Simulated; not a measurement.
FIn (SMILES [F][In]), singlet, geometry from GFN2-xTB (such geometries of metal compounds can be far from the true shape) (core potentials on In); HF/def2-SVP.

A correct input:

The input:
Input:
```yaml
crystal:
  periodic: [false, false, false]
  atoms:
    - {symbol: In, position_ang: [-0.00000000, -0.00000000, -0.31421463]}
    - {symbol: F, position_ang: [0.00000000, 0.00000000, 1.71072408]}
basis:
  gaussian:
    orbitals: def2-SVP
hamiltonian:
  xc: hf
```

It converges to -288.61907 Eh.

Edit:
Input:
```diff
   gaussian:
-    orbitals: def2-SVP
+    orbital: def2-SVP
 hamiltonian:
```

### Question
What happens when this is run?

### Answer
A key is misspelt. The program stops before any SCF cycle: `Error: YAML parse error: error: line 8 column 5: unknown field 'orbital', expected one of orbitals, fitting, final_grid, nuclear_model, ghost_atoms, point_charges, symmetry_tolerance_ang, pivot_positions_ang, initial_orbitals, maximum_overlap, occupation`.

Edit:
```diff
   xc: hf
+total_charge: 0.5
```

### Question
Predict the outcome of the edited job.

### Answer
The charge isn't a whole number. The program stops before any SCF cycle: `Error: invalid value for 'total_charge': a molecule in open space takes a whole number`.

Edit:
Input:
```diff
-    - {symbol: F, position_ang: [0.00000000, 0.00000000, 1.71072408]}
+    - {symbol: F, position_ang: [0.00000000, 0.00000000, 0.29326698]}
 basis:
```

### Question
What does the program do after this edit?

### Answer
Two atoms were placed far too close. The run ends without an error, but with the wrong result: -268.56602 Eh against -288.61907 Eh for the correct input (20.05 Eh).

Edit:
```diff
   xc: hf
+kpoints:
+  mp_grid: {grid: [1, 1, 1]}
```

### Question
What does the program do after this edit?

### Answer
A plane-wave key was typed in a Gaussian-basis run. The program stops before any SCF cycle: `Error: invalid value for 'basis.gaussian': such a run doesn't read kpoints; remove what it names`.
